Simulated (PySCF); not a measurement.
# A survey of ¹⁵N NMR shifts

- GFN2-xTB structure
- shieldings: GIAO PBE0/pcSseg-1
- run in PySCF 2.14
- no solvent, no relativistic terms, a single conformation, rapidly exchanging positions averaged

Shieldings were converted by a linear fit to measured shifts: ¹⁵N: δ = -148.07 − 0.921σ (rms 6.3 ppm, 71 shifts vs CH3NO2, solution or neat liquid). A few per cent of atoms miss by over 2 rms, more outside the fitted compound classes.

Q: Give the ¹⁵N shifts of `CO[SiH2][SiH](N)N`, `C#C[SiH2]O[Si@@H]1C=C[SiH2]N1`, `CN[SiH2]N[SiH2]O`, `COC[Si@](N)(O)OC`, `O=C[C@H]([SiH3])O[SiH2]N([SiH3])[SiH3]`, `CN[Si@H](O)[SiH2]N`.

A: 
```tsv
compound	environment	δ (ppm)
CO[SiH2][SiH](N)N	nitrogen bonded to Si, 2 H (×2)	-369.8
C#C[SiH2]O[Si@@H]1C=C[SiH2]N1	nitrogen bonded to 2 Si, H, in a 5-membered ring	-369.5
[CH3:1][NH:2][SiH2:3][NH:4][SiH2:5][OH:6]	N4: nitrogen bonded to 2 Si, H	-362.6
[CH3:1][NH:2][SiH2:3][NH:4][SiH2:5][OH:6]	N2: nitrogen bonded to C, Si, H	-378.0
COC[Si@](N)(O)OC	nitrogen bonded to Si, 2 H	-369.8
O=C[C@H]([SiH3])O[SiH2]N([SiH3])[SiH3]	nitrogen bonded to 3 Si	-387.8
[CH3:1][NH:2][Si@H:3]([OH:4])[SiH2:5][NH2:6]	N2: nitrogen bonded to C, Si, H	-365.5
[CH3:1][NH:2][Si@H:3]([OH:4])[SiH2:5][NH2:6]	N6: nitrogen bonded to Si, 2 H	-403.6
```

Timing: 6 timed runs behind this (PBE0/pcSseg-1 NMR shielding; inputs of 16 to 22 atoms) needed 16 s to 1.9 min of wall time each (median 58 s), on one thread of Arm Neoverse N1 or Arm Neoverse V2. The hosts were shared, so the times are rough.
